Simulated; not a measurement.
Geometry optimisation, RKS r2SCANh-D4/6-31G.

Input:

```yaml
crystal:
  periodic: [false, false, false]
  atoms:
    - { symbol: B, position_ang: [-1.9352, -1.7068, 0.4755] }
    - { symbol: O, position_ang: [-1.0261, -0.7849, -0.2239] }
    - { symbol: C, position_ang: [-0.5643, 0.1718, 0.68] }
    - { symbol: F, position_ang: [0.3488, -0.4247, 1.6433] }
    - { symbol: B, position_ang: [0.3453, 1.2288, -0.1152] }
    - { symbol: Si, position_ang: [1.9227, 0.7018, -1.0883] }
    - { symbol: H, position_ang: [-1.5844, -2.6563, 0.9814] }
    - { symbol: H, position_ang: [-3.0941, -1.3697, 0.4696] }
    - { symbol: H, position_ang: [-1.3513, 0.7493, 1.2371] }
    - { symbol: H, position_ang: [0.04, 2.3785, -0.0598] }
    - { symbol: H, position_ang: [1.7456, 1.0347, -2.4845] }
    - { symbol: H, position_ang: [2.1196, -0.7599, -0.9392] }
    - { symbol: H, position_ang: [3.0539, 1.4026, -0.5613] }
basis:
  gaussian: { orbitals: "6-31G" }
hamiltonian:
  xc: r2scanh
  dispersion: d4
relax:
  f_tol: 0.02
  max_steps: 40
scf:
  lower_state_search: "off"
```

Launched with:

```bash
$ dft run input.yaml --threads 2 --pin off --max-ram 3072MiB --backend cpu --events-out ev --progress --plain --runs-dir out
```

Q: Where does it end, and by what steps?

A: It converged. The force dipped under the threshold on the way, but the program's further checks kept it going. Limits of this set-up: no polarisation functions. After 26 steps the energy has fallen by 1.175 eV; H7 moved furthest, 1.26 Å.

```tsv
step	energy less start (eV)	largest force component (eV/Å)	accepted
0	0.0000	2.553	yes
1	-0.4438	0.922	yes
2	-0.6020	0.616	yes
3	-0.6956	0.934	yes
4	-0.8583	1.263	yes
5	-1.0628	0.598	yes
6	-1.1448	0.277	yes
7	-1.1225	0.315	no
8	-1.1540	0.293	yes
9	-1.1537	0.477	no
10	-1.1619	0.083	yes
11	-1.1642	0.092	yes
12	-1.1652	0.058	yes
13	-1.1663	0.085	yes
14	-1.1678	0.133	yes
15	-1.1690	0.108	yes
16	-1.1684	0.250	no
17	-1.1705	0.115	yes
18	-1.1724	0.099	yes
19	-1.1731	0.072	yes
20	-1.1738	0.055	yes
21	-1.1746	0.038	yes
22	-1.1750	0.061	yes
23	-1.1744	0.079	no
24	-1.1751	0.018	yes
25	-1.1751	0.024	yes
26	-1.1752	0.014	yes
```

```xyz
13
Properties=species:S:1:pos:R:3
B -1.805 -1.774 0.333
O -0.835 -0.849 -0.006
C -0.709 0.404 0.652
F 0.029 0.191 1.911
B 0.394 1.358 0.054
Si 1.896 0.565 -1.038
H -1.773 -2.806 -0.254
H -2.623 -1.491 1.159
H -1.691 0.782 0.946
H 0.327 2.512 0.346
H 1.390 0.401 -2.449
H 2.317 -0.786 -0.543
H 3.102 1.458 -1.097
```

Whether the end is a true minimum wasn't checked by a vibrational analysis.

Time of the run: 2.4 min on 2 threads of Arm Neoverse N1, on a shared host, peak memory 0.2 GiB.
